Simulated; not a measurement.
Consider the cleavage of the Sn–Si bond: `F[SiH2][SnH3]` + `OC(F)(F)F` → `FC(F)(F)[O][SnH3]` + `F[SiH3]`.

Program: an electronic-structure code. Geometries: PBE0-D4/def2-TZVP. ΔE: electronic, gas phase. CCSD(T)/CBS is the MP2 limit (def2-TZVPP, def2-QZVPP) plus CCSD(T) − MP2 in def2-TZVPP, frozen cores. This one scheme is used for every species. DFT in def2-TZVPP. HSE06 is defined as in plane-wave codes. Elements past krypton have def2 core potentials. For Sn outer-core shells are correlated without core-valence functions, which leaves a few kJ/mol of doubt a bond. One conformer a species, not always the lowest.

```tsv
level	ΔE (kJ/mol)	difference from CCSD(T)/CBS
LDA (SPW92)	-0.2	26.6
revPBE-D4	-14.1	12.7
BLYP-D4	-28.1	-1.3
HSE06-D4	-8.5	18.3
ωB97M-V	-25.4	1.4
BLYP	-25.3	1.5
r2SCAN	-21.2	5.6
r2SCAN0	-17.3	9.5
BHLYP	-28.6	-1.8
RPA@PBE/def2-TZVPP	-33.0	-6.2
HF/def2-SVP	-32.5	-5.7
MP2/def2-SVP	-35.1	-8.3
CCSD/def2-SVP	-29.4	-2.6
HF/def2-TZVPP	-37.7	-10.9
MP2/def2-TZVPP	-28.7	-1.9
MP2/CBS(def2)	-29.4	-2.6
CCSD(T)/CBS	-26.8	0
```

Largest T1 diagnostic among the species: 0.013.

From r2SCAN to r2SCAN0 (25 % exact exchange), in def2-TZVPP and without D4, ΔE moves by +3.9 kJ/mol. In def2-TZVPP, CCSD(T) changes the Hartree–Fock value by +11.6 kJ/mol (the triples alone add −0.1 kJ/mol) and MP2 changes it by +9.0 kJ/mol. Leaving LDA and LC-ωPBE aside and taking each functional with its dispersion term where it has one, the values, not all of them listed here, spread over 21.6 kJ/mol, from CAM-B3LYP-D4 to HSE06-D4. LDA lies +7.9 kJ/mol from PBE without D4.

CCSD(T)/CBS has its own doubt, a few kJ/mol and more with outer-core shells, so smaller differences from it don't rank the levels.

Wall times of runs on species here (5 to 9 atoms): HSE06-D4/def2-TZVPP single point, 0.7 s on 2 threads; CAM-B3LYP-D4/def2-TZVPP single point (4 runs), 0.7 to 4 s each on 2 to 4 threads; wB97M-V/def2-TZVPP single point (4 runs), 2.7 to 14 s each on 2 to 4 threads; PBE0-D4/def2-TZVP vibrational analysis (4 runs), 7.5 s to 2.8 min each on 2 to 4 threads. The processor was Arm Neoverse V1 (where recorded). Some hosts were shared, so the times are rough. The program was a development build.
